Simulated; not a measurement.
No+, configuration [Rn] 5f14 7s1 (the NIST ground configuration).

All-electron calculation, Dirac Kohn-Sham, Slater X-alpha with alpha = 0.667, spin-unpolarised, spherical densities, point nucleus. Program: a radial shooting solver on a logarithmic mesh with Libxc functionals.

Energy parts (hartree):
| part | energy |
|---|---|
| total | -36783.0827 |
| kinetic | 48487.6795 |
| electron-nucleus | -98203.4543 |
| Hartree | 13487.7627 |
| exchange | -555.0706 |

Orbitals (lengths in bohr, moments of r in powers of bohr; <r^-3> diverges for s and p1/2; r(max) is where P^2 peaks; r(90%) holds 90 % of the orbital's charge):
orbital,occ.,eigenvalue (hartree),<r^-3>,r(90%),r(max)
1s1/2,2,-5508.559,-,0.0217,0.006600
2s1/2,2,-1071.673,-,0.0763,0.04104
2p1/2,2,-1036.132,-,0.0654,0.02830
2p3/2,4,-797.5213,51720,0.0810,0.03865
3s1/2,2,-279.0146,-,0.186,0.1168
3p1/2,2,-262.9853,-,0.178,0.1074
3p3/2,4,-206.5280,13430,0.207,0.1277
3d3/2,4,-182.4495,2417,0.184,0.09729
3d5/2,6,-171.7972,1738,0.191,0.1025
4s1/2,2,-75.14763,-,0.387,0.2588
4p1/2,2,-67.74466,-,0.387,0.2540
4p3/2,4,-52.27354,3749,0.442,0.2922
4d3/2,4,-40.92545,648.0,0.442,0.2785
4d5/2,6,-38.21931,451.2,0.458,0.2890
4f5/2,6,-23.24905,118.2,0.448,0.2399
4f7/2,8,-22.48827,108.9,0.455,0.2443
5s1/2,2,-17.52211,-,0.768,0.5238
5p1/2,2,-14.43834,-,0.797,0.5337
5p3/2,4,-10.33788,985.6,0.915,0.6094
5d3/2,4,-5.91835,146.9,1.02,0.6422
5d5/2,6,-5.31914,99.92,1.06,0.6657
6s1/2,2,-2.55497,-,1.72,1.097
6p1/2,2,-1.63916,-,1.96,1.187
6p3/2,4,-1.03018,131.3,2.42,1.420
5f5/2,6,-0.46566,14.12,1.68,0.7786
5f7/2,8,-0.37997,12.41,1.77,0.7962
7s1/2,1,-0.33721,-,5.02,2.949

The highest occupied level is 7s1/2 at -9.176 eV. For comparison, the ionisation energy in NIST's Atomic Spectra Database is 12.93 eV (theoretical). In exact Kohn-Sham theory the highest level is minus the ionisation energy, but local and semilocal functionals leave it too shallow, through self-interaction and a potential that decays too fast; potentials with the right tail come closer. The density falls to 0.001 e/bohr^3 at r = 4.32 bohr.

Beside tabulated values, note that spin-unpolarised runs miss the spin-polarisation part of the exchange energy of open shells.

Timing: the calculation behind this needed 0.19 s on one thread (processor not recorded).
